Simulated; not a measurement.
`F[B](F)[AlH2]` + `C1[SiH2][SiH2]1` → `[AlH2][SiH]1C[SiH2]1` + `FBF`  (formal exchange of groups at the Al–B bond)

Isolated molecules relaxed with PBE0-D4/def2-TZVP; ΔE leaves out vibrations. CCSD(T)/CBS adds triple-zeta CCSD(T) − MP2 to the extrapolated MP2 energy (def2 sets, frozen cores). This one scheme is used for every species. DFT in def2-TZVPP.

`F[B](F)[AlH2]`:

Cartesian coordinates in Å:
```
F 0.732 1.996 -0.198
B 0.440 0.782 -0.646
F 0.714 0.579 -1.927
Al -0.417 -0.743 0.613
H -1.993 -0.879 0.741
H 0.525 -1.735 1.417
```

`C1[SiH2][SiH2]1`:

```xyz
9

C     0.751   -0.182   -0.617
Si    0.208   -0.270    1.199
Si   -1.029    0.469   -0.525
H     1.528    0.537   -0.867
H     0.906   -1.127   -1.133
H     0.886    0.662    2.131
H     0.030   -1.628    1.764
H    -2.069   -0.375   -1.159
H    -1.212    1.915   -0.793
```

`[AlH2][SiH]1C[SiH2]1`:

```xyz
11

Al   -1.779   -0.670    0.693
Si    0.009    0.877    1.104
C     0.998    1.226   -0.482
Si    0.579   -0.585   -0.726
H    -2.016   -1.709    1.866
H    -2.837   -0.364   -0.448
H     1.040    0.256    2.004
H     2.046    1.475   -0.336
H     0.514    1.889   -1.195
H    -0.240   -0.847   -1.934
H     1.687   -1.547   -0.546
```

`FBF`:

Cartesian coordinates in Å:
```
F 0.530 1.179 -0.003
B 0.018 -0.030 -0.021
F -1.088 -0.242 0.656
H 0.540 -0.908 -0.633
```

Task: Is it downhill or uphill in electronic energy at CCSD(T)/CBS, and by how much? (Estimate.)

Result: Computed: Downhill: ΔE = -87.6 kJ/mol.

Task: What do these levels give: r2SCAN0-D4, r2SCAN0, BHLYP, LC-ωPBE, HF/CBS(def2), CCSD/CBS(def2)? (Estimate.)

Result: The calculation gave: r2SCAN0-D4 -92.7, r2SCAN0 -91.2, BHLYP -66.8, LC-ωPBE -71.4, HF/CBS(def2) -47.6, CCSD/CBS(def2) -79.1 kJ/mol.

Largest T1 diagnostic among the species: 0.015.

In def2-TZVPP, CCSD(T) changes the Hartree–Fock value by −39.6 kJ/mol (the triples alone add −8.5 kJ/mol) and MP2 changes it by −44.8 kJ/mol. From BLYP to BHLYP (50 % exact exchange), in def2-TZVPP and without D4, ΔE moves by +6.1 kJ/mol.

Wall-clock times of runs on species here (4 to 11 atoms): LC-wPBE/def2-TZVPP single point (3 runs), 1.9 to 7.5 s each; PBE0-D4/def2-TZVPP single point (4 runs), 0.6 to 9 s each; r2SCAN0-D4/def2-TZVPP single point (4 runs), 1.4 to 14 s each; PBE0-D4/def2-TZVP relaxation (4 runs), 5.5 to 55 s each; CCSD(T)/def2-TZVPP single point (4 runs), 4.1 s to 8 min each; PBE0-D4/def2-TZVP vibrational analysis (4 runs), 14 s to 6.6 min each. They ran on 2 threads of various AMD EPYC, Arm Neoverse and Intel Xeon processors (where recorded). Some hosts were shared with other jobs. The program was a development build.
